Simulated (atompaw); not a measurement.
# Building the PAW (atompaw) potential for tungsten (W) (PBE, scalar-relativistic).

```json
{"Element": "W", "Generator": "atompaw 4.2.0.5", "Type": "PAW", "Functional": "PBE", "Relativity": "scalar-relativistic", "Frozen core": "[Kr] 4d10 4f14", "Valence charge": "14", "Reference configuration": "5s2 5p6 5d4 6s2 6p0", "Partial waves": "5s (bound): rc 1.20 bohr; 6s (bound): rc 1.45 bohr; 5p (bound): rc 1.85 bohr; 6p (bound, empty): rc 2.00 bohr; 5d (bound): rc 2.00 bohr; 5d channel at 0.85 Ry: rc 2.00 bohr", "Local potential": "troulliermartins scheme with l = 3 at 0 Ry, radius 1.45 bohr", "Core correction": "smooth core density matched at 2.00 bohr", "Augmentation charge": "sinc compensation charge, radius 1.55 bohr; PAW radius 2.00 bohr; waves and projectors: custom rrkj gramschmidtortho"}
```

All-electron outer shells of the reference configuration (PBE, scalar-relativistic, ld1.x):

| shell | level (eV) | outermost node (bohr) | outermost maximum (bohr) |
| --- | --- | --- | --- |
| 4d | -238.43 | 0.22 | 0.45 |
| 5s | -79.07 | 0.53 | 0.96 |
| 5p | -43.20 | 0.57 | 1.09 |
| 4f | -33.21 | – | 0.43 |
| 6s | -5.71 | 1.28 | 2.67 |
| 5d | -4.48 | 0.63 | 1.49 |
| 6p | -1.36 | 1.54 | 3.75 |

**Question.** Does the generator finish with these settings?

**Answer.** No. atompaw 4.2.0.5 stopped with "atompaw: The overlap operator has at least one negative eigenvalue!": the overlap operator built from these waves and projectors is not positive definite.

The atompaw run behind this lasted 18 s of wall time on one thread (processor not recorded).
